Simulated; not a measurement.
Reactions of CH5B (`BC`).

Isolated molecules relaxed with PBE0-D4/def2-TZVP; ΔE leaves out vibrations. CCSD(T)/CBS adds triple-zeta CCSD(T) − MP2 to the extrapolated MP2 energy (def2 sets, frozen cores). Small cases extrapolate CCSD(T) itself. def2 core potentials past Kr. For Mo outer-core shells are correlated without core-valence functions, which leaves a few kJ/mol of doubt a bond. One conformer a species, not always the lowest.

| reaction | CCSD(T)/CBS(def2) (eV) |
| --- | --- |
| `BC` + `CO[Si](C)(O)F` → `B[Si](O)(F)OC` + ethane | ? |
| `BC` + `C[Si](N)(O)F` → `BN[Si](C)(O)F` + CH₄ | -1.44 |
| `BC` + acetic acid → `BOC(C)=O` + CH₄ | -1.15 |
| `BC` + NH₃ → `BN` + CH₄ | -1.52 |
| `BC` + `[NH2][AlH2]` → `B[NH][AlH2]` + CH₄ | ? |
| `BC` + `N[SiH2]F` → `BN[SiH2]F` + CH₄ | ? |
| `BC` + `BO[SiH](C)F` → `BBO[SiH](C)F` + CH₄ | 0.22 |
| `BC` + `CCB(O)O` → `CC(C)B(O)O` + BH₃ | 0.57 |
| `BC` + `[OH][Mo]([OH])([F])([F])([F])[Cl]` → `C[O][Mo]([OH])([F])([F])([F])[Cl]` + BH₃ | 0.57 |

Q: Fill in the missing values. (Best estimate.)

A: the program gave: `BC` + `CO[Si](C)(O)F` → `B[Si](O)(F)OC` + ethane: +0.93 eV; `BC` + `[NH2][AlH2]` → `B[NH][AlH2]` + CH₄: -1.34 eV; `BC` + `N[SiH2]F` → `BN[SiH2]F` + CH₄: -1.39 eV.

Largest T1 diagnostic: 0.025, for `[OH][Mo]([OH])([F])([F])([F])[Cl]`, so its coupled-cluster energy is less sure.

Extrapolated directly: `BC` + NH₃ → `BN` + CH₄.

Wall times of runs on species here: PBE0-D4/def2-TZVP vibrational analysis (16 runs), 1.7 s to 4.5 min each. They ran on 2 to 4 threads of various AMD EPYC, Arm Neoverse and Intel Xeon processors (where recorded), plus one NVIDIA H100 GPU for one of the runs. Some shared hosts and GPUs; development build.
